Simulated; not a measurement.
Final energies of [iminoborane]+ in kcal/mol relative to the state "doublet", each level at its own relaxed geometry (unnamed code in def2-TZVP; correlated levels with the program's default frozen cores; the program runs unrestricted). These are local relaxations, not a global search.

The multiplicity alone is fixed; the levels may sit in different spatial states of the open shells.

CCSD(T) started from a stationary point reached with PBE0/def2-TZVP, and so inherits that basin.

The structure taken as zero, at frozen-core CCSD(T)/def2-TZVP:

```xyz
4

B      0.6169     0.0112     0.0096
N     -0.6946    -0.0131    -0.0111
H      1.7897     0.0327     0.0280
H     -1.7120    -0.0309    -0.0265
```
Charge +1, spin multiplicity 2.

```tsv
state	ends at CCSD(T) as	PBE	r2SCAN	B3LYP (VWN5)	PBE0	CCSD(T)
doublet	bonds of the start (C∞v)	0.0	0.0	0.0	0.0	0.0
quartet	bonds of the start (Cs)	89.0	84.6	90.6	87.1	87.9
```

doublet at CCSD(T): This linear structure has bending modes that are not degenerate, as happens for one component of a Π or Δ state; one real determinant describes such a state only in part.
